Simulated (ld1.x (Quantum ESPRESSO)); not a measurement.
Values are calculated unless marked as measured or tabulated.
## Pseudopotentials across the periodic table

Generated with ld1.x 7.5 (TM, RRKJ, ultrasoft, PAW), atompaw 4.2 or ONCVPSP 4.0.1. The cutoff is in Ry: for ld1.x and atompaw files where the sum of valence levels is converged to 10 mRy in a Bessel basis, for ONCV files where the hardest occupied wave has 1 mHa per electron of residual kinetic energy. The error is the largest all-electron minus pseudo excitation energy over each file’s own test configurations (ionisations up to +4, promotions, holes and added fractions of an electron), all of which were solved. The labels leave out finer settings (local radius, basis sizes, second energies), which also bear on the numbers. Spin-polarised tests are not counted. The rows are a selection from randomly drawn settings: files with unsolved tests, undetermined cutoffs or missed reference levels are left out.

A true bound ghost makes a file unfit for plane-wave use even where its test errors are small: the radial tests pick states by their node count and pass the ghost by.

```tsv
element	potential	cutoff (Ry)	largest error (meV)	bound ghosts
Fe	RRKJ, BLYP, scalar-relativistic, rc 1.80/2.25/0.80 (spd), local s, core correction no, reference 3d6 4s2 4p0	230	-332	none
Mo	TM, LDA (PZ), scalar-relativistic, rc 2.50/3.30/2.05 (spd), local smoothed, core correction no, reference 4d5 5s0 5p1	40	-62	none
Eu	TM, PBEsol, scalar-relativistic, rc 3.75/3.35/2.65/2.85 (spdf), local s, core correction no, reference 5d1 6s1 6p1	15	+149	none
Pb	TM, PBEsol, scalar-relativistic, rc 1.86/1.95/1.10 (spd), local d, core correction no, reference 5d10 6s1.5 6p2.5	80	-20	s, p
Po	ultrasoft, PBE, fully relativistic, rc 1.15/1.70/1.05 (spd), local smoothed, core correction yes, reference 5s2 5p6 5d10 6s2 6p3	100	-58	none
```

Problem. Fill in the row for Li: TM, PBEsol, scalar-relativistic, rc 3.25/4.20/4.60 (spd), local s, core correction yes, reference 2s1 2p0.

Solution. cutoff 6 Ry, largest error -9.8 meV, bound ghosts: none.

Time and hardware: 6 timed runs behind this took 0.71 to 7 s of wall time each (median 3.7 s), on one thread (processor not recorded).
